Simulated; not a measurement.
Reactions of C2H8BGeN (`B[CH]([GeH3])C=N`).

Gas-phase electronic energies from the program, PBE0-D4/def2-TZVP geometries. CCSD(T)/CBS adds triple-zeta CCSD(T) − MP2 to the extrapolated MP2 energy (def2 sets, frozen cores). This one scheme is used for every species, atoms too. Functionals use def2-TZVPP. Open shells (•) are unrestricted, without spin–orbit coupling. Spin–orbit coupling would lower the free atoms: a little for B, C; clearly for Ge. Bonds to Ge are less sure, by a few kJ/mol each and by 10 to 20 or more in all where they break to atoms, as the def2 sets lack core-valence functions. Scalar relativity is left out up to krypton. Each species was taken in one conformer, which may not be the lowest.

| reaction | CCSD(T)/CBS(def2) (kJ/mol) |
| --- | --- |
| `B[CH]([GeH3])C=N` + `N[SiH2][SiH3]` → `[SiH3][SiH2][NH][GeH3]` + `BCC=N` | 4 |
| `B[CH]([GeH3])C=N` → B• + 2 C• + Ge• + 8 H• + N• | ? |
| `B[CH]([GeH3])C=N` + `BNC=C` → `B[N]([GeH3])C=C` + `BCC=N` | 14 |
| `B[CH]([GeH3])C=N` → `[GeH2]` + `BCC=N` | 184 |
| `B[CH]([GeH3])C=N` + `[SiH3][SiH2]S` → `[SiH3][SiH2][S][GeH3]` + `BCC=N` | -38 |

(1) Fill in the missing values. (Estimate.)

Largest T1 diagnostic: 0.014, for B•.

Results:

(1) Computed: `B[CH]([GeH3])C=N` → B• + 2 C• + Ge• + 8 H• + N•: +4580.2 kJ/mol.

Wall times of runs on species here (3 to 13 atoms): PBE0-D4/def2-TZVPP single point (9 runs), 0.55 to 9 s each on 2 to 4 threads, plus one NVIDIA H100 GPU for 2 of the runs; PBE0-D4/def2-TZVP vibrational analysis (5 runs), 3 s to 2.1 min each on 2 to 4 threads. They ran on various AMD EPYC and Arm Neoverse processors (where recorded). Some hosts and some GPUs were shared, and the program was a development build.
